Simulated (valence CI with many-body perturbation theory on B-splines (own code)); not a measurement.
E1 transitions of Cm XXXI

Computed by relativistic CI+MBPT: six valence electrons over a frozen Dirac-Fock core [Kr] 4d10 4f14, radial functions for each j: 9 s, 9 p, 8 d, 6 f, 3 g, 1 h, with the one-electron correlation potential Σ1 (screened to all orders), the two-electron term Σ2, the three-electron term Σ3, Breit, model QED; selected single and double excitations, second order for the rest, scaled by the run's own slope (own B-spline code, finite nucleus).

No measured spectrum was set against this ion. As an estimate, large intervals hold to a few tenths of a per cent, small ones and those within an open d or f shell to about a per cent. Among the levels kept, up to 320 cm⁻¹ of a level comes from second order outside the variational space, and about a tenth of that is noise between levels of different J, which matters for small intervals. The list stops below the first excitations out of the core.

Lines 1 to 29 of 29 in falling wavelength, among levels below 1553200 cm⁻¹, chosen from the strongest by gf and those to the six lowest levels. Wavelengths and rates use the calculated energies. Electric multipoles are in the length gauge, E1 and E2 with the static RPA response of the core. Weak lines are less certain than strong ones. Lines between different terms over intervals too small for the method are left out, as are lines whose strength nearly cancels. The highest levels of a list are the least certain.

Levels are named by their leading jj configuration (3d3/2^4 stands for four electrons in 3d with j = 3/2), which in mixed levels can hold well under half, so a name can repeat and another be missing.

| λ vac (nm) | Upper | Lower | A (s⁻¹) | S (a.u.) with core polarisation | S without |
| --- | --- | --- | --- | --- | --- |
| 137.2 | (5s^2 5p3/2^4) J=0 | (5s 5p1/2^2 5p3/2^3) J=1 | 5.29e+05 | 6.74e-04 | 7.99e-04 |
| 54.45 | (5s^2 5p1/2^2 5p3/2 5d3/2) J=2 | (5s^2 5p1/2 5p3/2^3) J=2 | 7.33e+05 | 2.92e-04 | 3.57e-04 |
| 49.84 | (5s^2 5p1/2^2 5p3/2 5d3/2) J=1 | (5s^2 5p1/2 5p3/2^3) J=2 | 7.47e+06 | 1.37e-03 | 1.64e-03 |
| 49.04 | (5s^2 5p1/2^2 5p3/2 5d3/2) J=3 | (5s^2 5p1/2 5p3/2^3) J=2 | 3.29e+05 | 1.34e-04 | 1.51e-04 |
| 48.34 | (5s^2 5p1/2^2 5p3/2 5d3/2) J=2 | (5s^2 5p1/2 5p3/2^3) J=1 | 5.36e+05 | 1.50e-04 | 1.77e-04 |
| 45.23 | (5s^2 5p1/2^2 5p3/2 5d3/2) J=0 | (5s^2 5p1/2 5p3/2^3) J=1 | 2.56e+06 | 1.17e-04 | 1.34e-04 |
| 44.67 | (5s^2 5p1/2^2 5p3/2 5d3/2) J=1 | (5s^2 5p1/2 5p3/2^3) J=1 | 5.47e+05 | 7.22e-05 | 9.30e-05 |
| 30.56 | (5s^2 5p3/2^4) J=0 | (5s^2 5p1/2^2 5p3/2 5d5/2) J=1 | 9.34e+05 | 1.32e-05 | 1.52e-05 |
| 29.69 | (5s^2 5p1/2^2 5p3/2 5d5/2) J=2 | (5s^2 5p1/2 5p3/2^3) J=2 | 3.95e+07 | 2.55e-03 | 3.07e-03 |
| 27.78 | (5s^2 5p1/2^2 5p3/2 5d5/2) J=2 | (5s^2 5p1/2 5p3/2^3) J=1 | 3.89e+07 | 2.06e-03 | 2.48e-03 |
| 25.32 | (5s^2 5p1/2^2 5p3/2 5d5/2) J=3 | (5s^2 5p1/2 5p3/2^3) J=2 | 1.10e+05 | 6.14e-06 | 7.80e-06 |
| 24.21 | (5s^2 5p1/2^2 5p3/2 5d5/2) J=1 | (5s^2 5p1/2 5p3/2^3) J=2 | 5.27e+07 | 1.11e-03 | 1.33e-03 |
| 22.92 | (5s^2 5p1/2^2 5p3/2 5d5/2) J=1 | (5s^2 5p1/2 5p3/2^3) J=1 | 3.11e+06 | 5.54e-05 | 6.80e-05 |
| 18.53 | (5s^2 5p3/2^4) J=0 | (5s^2 5p1/2^2 5p3/2 5d3/2) J=1 | 2.60e+06 | 8.15e-06 | 9.57e-06 |
| 16.54 | (5s 5p1/2^2 5p3/2^3) J=2 | (5s^2 5p1/2 5p3/2^3) J=2 | 8.85e+09 | 9.89e-02 | 1.18e-01 |
| 15.93 | (5s 5p1/2^2 5p3/2^3) J=2 | (5s^2 5p1/2 5p3/2^3) J=1 | 1.11e+10 | 1.11e-01 | 1.32e-01 |
| 14.98 | (5s 5p1/2^2 5p3/2^3) J=1 | (5s^2 5p1/2 5p3/2^3) J=2 | 2.78e+10 | 1.39e-01 | 1.64e-01 |
| 14.48 | (5s 5p1/2^2 5p3/2^3) J=1 | (5s^2 5p1/2 5p3/2^3) J=1 | 6.02e+09 | 2.71e-02 | 3.22e-02 |
| 11.14 | (5s^2 5p1/2^2 5p3/2 5d3/2) J=1 | (5s^2 5p1/2^2 5p3/2^2) J=0 | 7.19e+09 | 1.47e-02 | 1.67e-02 |
| 10.78 | (5s^2 5p1/2^2 5p3/2 5d3/2) J=2 | (5s^2 5p1/2^2 5p3/2^2) J=2 | 1.33e+10 | 4.10e-02 | 4.66e-02 |
| 10.58 | (5s^2 5p1/2^2 5p3/2 5d3/2) J=1 | (5s^2 5p1/2^2 5p3/2^2) J=2 | 2.47e+10 | 4.34e-02 | 4.91e-02 |
| 10.55 | (5s^2 5p1/2^2 5p3/2 5d3/2) J=3 | (5s^2 5p1/2^2 5p3/2^2) J=2 | 6.82e+08 | 2.76e-03 | 3.20e-03 |
| 9.250 | (5s^2 5p1/2^2 5p3/2 5d5/2) J=2 | (5s^2 5p1/2^2 5p3/2^2) J=2 | 1.37e+11 | 2.68e-01 | 3.03e-01 |
| 9.010 | (5s^2 5p1/2^2 5p3/2 5d5/2) J=1 | (5s^2 5p1/2^2 5p3/2^2) J=0 | 2.75e+11 | 2.98e-01 | 3.37e-01 |
| 8.778 | (5s^2 5p1/2^2 5p3/2 5d5/2) J=3 | (5s^2 5p1/2^2 5p3/2^2) J=2 | 5.56e+11 | 1.30e+00 | 1.47e+00 |
| 8.641 | (5s^2 5p1/2^2 5p3/2 5d5/2) J=1 | (5s^2 5p1/2^2 5p3/2^2) J=2 | 5.22e+10 | 4.98e-02 | 5.72e-02 |
| 7.415 | (5s 5p1/2^2 5p3/2^3) J=2 | (5s^2 5p1/2^2 5p3/2^2) J=2 | 4.23e+11 | 4.26e-01 | 4.94e-01 |
| 7.330 | (5s 5p1/2^2 5p3/2^3) J=1 | (5s^2 5p1/2^2 5p3/2^2) J=0 | 2.74e+11 | 1.60e-01 | 1.85e-01 |
| 7.084 | (5s 5p1/2^2 5p3/2^3) J=1 | (5s^2 5p1/2^2 5p3/2^2) J=2 | 4.75e+11 | 2.50e-01 | 2.92e-01 |

Cost: the calculation behind this took 8.6 min of wall time on one thread of Intel Xeon at 2.3 GHz. The host was shared, so the time is rough.
